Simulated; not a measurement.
One change: `[CH3][Al]([CH3])[CH2]Cl` becomes `[CH3][Al]([CH3])[CH2]F`.

PBE0-D4/def2-TZVP geometries, multiplicity 1. Each molecule was computed in one conformer, which needn't be the lowest.

```csv
property,`[CH3][Al]([CH3])[CH2]Cl`
LUMO energy (PBE/def2-TZVPP) / eV,-1.22
size of the dipole moment (PBE/def2-TZVPP) / D,1.08
LUMO energy (PBE0/def2-TZVPP) / eV,-0.27
HOMO–LUMO gap (B3LYP/def2-TZVPP) / eV,6.87
HOMO energy (B3LYP/def2-TZVPP) / eV,-7.41
LUMO energy (ωB97M-V/def2-TZVPP) / eV,1.31
```

**Question.** Give the same properties after the change, and the shifts. (Best estimate.)

**Answer.** The program gave:
```json
{"property": "LUMO energy (PBE/def2-TZVPP) / eV", "`[CH3][Al]([CH3])[CH2]F`": "-1.41", "shift": "-0.19"}
{"property": "size of the dipole moment (PBE/def2-TZVPP) / D", "`[CH3][Al]([CH3])[CH2]F`": "1.78", "shift": "0.70"}
{"property": "LUMO energy (PBE0/def2-TZVPP) / eV", "`[CH3][Al]([CH3])[CH2]F`": "-0.63", "shift": "-0.36"}
{"property": "HOMO–LUMO gap (B3LYP/def2-TZVPP) / eV", "`[CH3][Al]([CH3])[CH2]F`": "6.28", "shift": "-0.59"}
{"property": "HOMO energy (B3LYP/def2-TZVPP) / eV", "`[CH3][Al]([CH3])[CH2]F`": "-7.16", "shift": "0.25"}
{"property": "LUMO energy (ωB97M-V/def2-TZVPP) / eV", "`[CH3][Al]([CH3])[CH2]F`": "0.90", "shift": "-0.41"}
```

With PBE0 the HOMO rises by 0.26 eV and the LUMO falls by 0.36 eV, so the gap narrows by about 0.62 eV. PBE moves the HOMO by 0.39 eV and ωB97M-V by 0.21 eV. Dipoles are sizes alone; their direction can turn.

B3LYP here is the variant with VWN-RPA as its local correlation; programs differ in this.

Positive LUMOs are unbound, so they and the gaps depend on the basis.

Wall-clock times of runs on species here (13 atoms): PBE0-D4/def2-TZVPP single point (2 runs), 2.6 to 3.3 s each; B97M-V/def2-TZVPP single point, 8.5 s; wB97M-V/def2-TZVPP single point (2 runs), 10 to 12 s each; PBE0-D4/def2-TZVP relaxation (2 runs), 21 to 39 s each; PBE0-D4/def2-TZVP vibrational analysis, 2.6 min. They ran on 4 threads of Arm Neoverse V2. The hosts were shared with other jobs. The program was a development build.
